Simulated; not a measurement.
Species: Ne. Configuration: [Ne].

Method: non-relativistic Kohn-Sham, PBE, spin-polarised, spherical densities, point nucleus; computed with a radial shooting solver on a logarithmic mesh with Libxc functionals.

Energy parts (eV):
| part | energy |
|---|---|
| total | -3506.634 |
| kinetic | 3498.368 |
| electron-nucleus | -8459.956 |
| Hartree | 1791.682 |
| exchange-correlation | -336.728 |

Orbitals (lengths in bohr, moments of r in powers of bohr; <r^-3> diverges for s and p1/2):
| orbital | occ. | eigenvalue (eV) | <r^-3> | <1/r> | <r^4> | <r^2> |
|---|---|---|---|---|---|---|
| 1s | 2 | -829.6571 | - | 9.604 | 0.002971 | 0.03376 |
| 2s | 2 | -36.2778 | - | 1.633 | 1.989 | 0.9866 |
| 2p | 6 | -13.3473 | 11.23 | 1.436 | 4.787 | 1.299 |

The highest occupied level is 2p at -13.347 eV. Summed over all electrons, <r^2> = 9.833 bohr^2, which gives a Langevin (diamagnetic) susceptibility term of -7.79 x 10^-6 cm^3/mol. The electron density at the nucleus is 622 e/bohr^3. The density falls to 0.001 e/bohr^3 at r = 2.98 bohr. For comparison, the ionisation energy in NIST's Atomic Spectra Database is 21.565 eV (measured). In exact Kohn-Sham theory the highest level is minus the ionisation energy, but local and semilocal functionals leave it too shallow, through self-interaction and a potential that decays too fast; potentials with the right tail come closer. Virial ratio -V/T = 2.00236.

Run time: the run behind this needed 0.08 s on one thread (processor not recorded).
